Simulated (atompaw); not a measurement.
**Pseudopotential generation for nitrogen: PAW (atompaw), LDA (PW92), scalar-relativistic.**

```json
{"Element": "N (Z = 7)", "Generator": "atompaw 4.2.0.5", "Type": "PAW", "Functional": "LDA (PW92)", "Relativity": "scalar-relativistic", "Frozen core": "[He]", "Valence charge": "5", "Reference configuration": "2s2 2p3", "Partial waves": "2s (bound); 2s channel at 2 Ry; 2p (bound); 2p channel at 4.1 Ry", "Local potential": "bessel scheme, radius 1.80 bohr", "Core correction": "smooth core density matched at 1.90 bohr", "Augmentation charge": "sinc compensation charge, radius 1.90 bohr; PAW radius 2.10 bohr; waves and projectors: bloechl"}
```

All-electron outer shells of the reference configuration (LDA (PW92), scalar-relativistic, ld1.x):

```csv
shell,level (eV),outermost node (bohr),outermost maximum (bohr)
1s,-381.51,–,0.15
2s,-18.42,0.32,1.02
2p,-7.24,–,0.97
```

Results:

```
Cutoffs needed                                           : 21 Ry and 30 Ry (the cutoffs (Ry, on a coarse ladder) from which the occupation-weighted sum of valence levels, in a spherical-Bessel basis at the reference potential, stays within 10 and 1 mRy of its value at 400 Ry)
Ghost test                                               : no extra level below or beside the all-electron valence levels (s, p, d, f tested) (spherical-Bessel basis up to 400 Ry, 20 bohr box)
Lowest eigenvalue of the overlap operator                : 0.65 (s channel)
Overlap eigenvalues printed by atompaw (projector basis) : 0.583, 1.04, 1.26, 5.27
Share of each valence orbital outside the PAW sphere     : 2s 11 %, 2p 19 %
```

Generation and tests took about 1.4 s on one core of a shared server CPU.
